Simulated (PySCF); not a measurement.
Cost against size for one kind of job: GIAO PBE0/pcSseg-1 NMR shielding, non-relativistic, gas phase in PySCF; work: shieldings, charges and field gradients. Hardware: an Arm Neoverse N1 with one thread, on a shared host. Times come from a shared host and carry two figures at best. Peak memory is the resident size of the whole Python process, interpreter and libraries included.

```csv
species (SMILES),atoms,electrons,basis functions,SCF cycles,wall time,peak memory
O=C/C=C(/F)[SiH2]CF,14,70,173,15,45 s,0.78 GiB
C=C[CH2][Al]([Cl])[CH]=C,15,68,173,13,41 s,0.78 GiB
CO/C=C\[C@H](Cl)[GeH3],16,90,195,12,?,?
[CH3][GeH2][C](F)(C=O)C=O,15,88,195,13,63 s,1.0 GiB
C=C(CCl)[O][GeH2][CH3],16,90,195,12,?,?
FC(F)(F)[SiH2]C#CCBr,13,104,204,12,67 s,1.0 GiB
C=C/C=C(/Br)[Si](F)(F)F,13,104,204,12,?,?
C[CH2][Ge@H]([F])[GeH2][NH]C,19,110,227,12,1.7 min,0.96 GiB
CC(C)=C(C=O)C(=O)[SiH2]Cl,19,92,229,15,2.0 min,1.1 GiB
```

Q: Estimate the withheld figures.

A: `CO/C=C\[C@H](Cl)[GeH3]`: 64 s, 1.0 GiB; `C=C(CCl)[O][GeH2][CH3]`: 63 s, 1.0 GiB; `C=C/C=C(/Br)[Si](F)(F)F`: 70 s, 1.0 GiB.

Q: Which species took longest, and how many times the shortest run?

A: `CC(C)=C(C=O)C(=O)[SiH2]Cl`, at 2.0 min: about 2.9 times the shortest (41 s).
